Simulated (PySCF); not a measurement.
## Molecular orbitals of SrAt

PBE0 at R = 3.095 Å; Sr def2-SVP with ECP28, At def2-SVP with ECP60; scalar-relativistic core potentials (PySCF 2.14). State: quartet, unpaired electrons σ ↑, π ↑↑, a mixture of terms (⟨Lz²⟩ = 2.0), a second solution, started from another occupation. Only the outer orbitals are listed, counted within each symmetry, core potentials removing the inner ones.

```json
{"spin": "α", "orbital": "6σ", "occ.": "1", "ε (eV)": "-23.06", "on Sr (%)": "4", "main shells (%)": "96 At s"}
{"spin": "α", "orbital": "4π", "occ.": "1", "ε (eV)": "-10.23", "on Sr (%)": "1", "main shells (%)": "99 At p"}
{"spin": "α", "orbital": "7σ", "occ.": "1", "ε (eV)": "-9.77", "on Sr (%)": "9", "main shells (%)": "90 At p"}
{"spin": "α", "orbital": "4π", "occ.": "1", "ε (eV)": "-9.18", "on Sr (%)": "2", "main shells (%)": "98 At p"}
{"spin": "α", "orbital": "8σ", "occ.": "1", "ε (eV)": "-4.37", "on Sr (%)": "99", "main shells (%)": "92 Sr s"}
{"spin": "α", "orbital": "5π", "occ.": "1", "ε (eV)": "-2.35", "on Sr (%)": "99", "main shells (%)": "98 Sr p"}
{"spin": "α", "orbital": "9σ", "occ.": "0", "ε (eV)": "-1.15", "on Sr (%)": "100", "main shells (%)": "67 Sr p, 31 Sr d"}
{"spin": "α", "orbital": "5π", "occ.": "0", "ε (eV)": "-1.12", "on Sr (%)": "100", "main shells (%)": "96 Sr p"}
{"spin": "α", "orbital": "2δ", "occ.": "0", "ε (eV)": "-1.04", "on Sr (%)": "99", "main shells (%)": "99 Sr d"}
{"spin": "β", "orbital": "6σ", "occ.": "1", "ε (eV)": "-22.06", "on Sr (%)": "3", "main shells (%)": "97 At s"}
{"spin": "β", "orbital": "7σ", "occ.": "1", "ε (eV)": "-9.32", "on Sr (%)": "10", "main shells (%)": "90 At p"}
{"spin": "β", "orbital": "4π", "occ.": "1", "ε (eV)": "-8.78", "on Sr (%)": "2", "main shells (%)": "98 At p"}
{"spin": "β", "orbital": "4π", "occ.": "0", "ε (eV)": "-6.63", "on Sr (%)": "3", "main shells (%)": "97 At p"}
{"spin": "β", "orbital": "8σ", "occ.": "0", "ε (eV)": "-2.04", "on Sr (%)": "100", "main shells (%)": "98 Sr s"}
{"spin": "β", "orbital": "5π", "occ.": "0", "ε (eV)": "-0.46", "on Sr (%)": "95", "main shells (%)": "91 Sr d"}
```

Which are the highest filled and the lowest empty level, where do they sit, and how wide is the gap?

Highest filled α 5π at -2.35 eV (in %: 98 Sr p); lowest empty β 4π at -6.63 eV (in %: 97 At p); the gap at PBE0 is -4.28 eV.

* bond order (Mayer): 0.42
* ⟨S²⟩: 3.752
* charge on Sr (Mulliken, basis-dependent): -0.23
* charge on Sr (Löwdin, basis-dependent): -0.52
* dipole moment (positive dipole means Sr(−)At(+)): 2.51 D

Spin–orbit coupling is left out, which matters for elements this heavy, above all for dissociation energies. Counting both spins, an empty level lies below a filled one in this solution, because spin and occupation are held.
